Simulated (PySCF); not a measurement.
## Checking a proposed structure

A compound C4H11NOSi3 gives the data below (simulated from a calculation) and was assigned the structure `[SiH3]c1ccoc1N([SiH3])[SiH3]`.

¹³C{¹H} NMR (computed): δ 176.7 (C), 154.1 (CH), 142.5 (CH), 92.9 (CH).

¹H NMR (400 MHz, computed): δ 6.81 (d, 1H), 6.39 (m, 1H), 5.21 (m, 1H), 4.97 (s, 3H), 4.85 (s, 3H), 4.19 (d, 1H), -0.03 (br s, 1H).

Theoretical values (PySCF 2.14): structure optimised with GFN2-xTB, shielding tensors at PBE0/pcSseg-1 (GIAO). One averaged value for each set of equivalent atoms, no solvent model, non-relativistic, one computed conformer.

Scale: TMS for ¹H (σ = 31.72 ppm) and ¹³C (σ = 186.93 ppm) (reference shieldings calculated alike).

(1) Compare with the shifts computed for the proposed structure, pairing carbons in order of shift.

(2) Which isomer fits?

## Answers

(1) Atoms are numbered as in `[SiH3:1][c:2]1[cH:3][cH:4][o:5][c:6]1[N:7]([SiH3:8])[SiH3:9]` (H(Xn): hydrogen on atom n).

```
atom  computed for proposal  given list  difference
  C6                  169.2       176.7        -7.5
  C4                  138.3       154.1       -15.8
  C3                  126.2       142.5       -16.3
  C2                   84.9        92.9        -8.0
```

The rms difference is 12.6 ppm and the largest -16.3 ppm at C3 (aromatic CH). The carbon types in order of shift don't match either: C, CH, CH, C for the proposal against C, CH, CH, CH in the data. The proposal doesn't fit.

(2) `[SiH3]N[Si@@H]1C=CC(O[SiH3])=C1`.

- Carbon types of the structure: 1 × C, 3 × CH, leaving 8 H on heteroatoms.
- δC 176.7: alkene carbon bearing oxygen; an sp2 carbon further deshielded by the attached heteroatom.
- δC 154.1, 142.5: alkene CH; as expected for a trigonal carbon in a double bond.
- δC 92.9: β carbon of an enol-ether or enamine type C=C; the O or N lone pair pushes π density onto this β carbon and shields it.
- δH 6.81, 6.39: hydrogen on an alkene CH; olefinic region.

Other isomers checked: C=C1C=CO[Si@@H]1N([SiH3])[SiH3] (rms 18.5 ppm).

This is the structure that produced the data.

OH/NH shifts are gas-phase values; hydrogen bonding in solution moves them, usually downfield. Shifts are as computed. Against solution values, carbons near 30 ppm lie about +3 ppm off and those near 130 ppm about +5 ppm. Of 1309 compounds with measured shifts, 239 miss one by over three times the rms of a fit or turn the order of signals round; such compounds aren't used in these exercises. No couplings were computed; multiplicities are counted from neighbouring protons, with m where these are inequivalent, close in shift, in a saturated or five-membered ring or joined by F or P, and br s for small geminal =CH2 splittings.

Timing: 3 timed runs behind this (PBE0/pcSseg-1 NMR shielding; inputs of 20 atoms) took 99 s to 2 min of wall time each, on one thread of Arm Neoverse N1. The hosts were shared, so the times are rough.
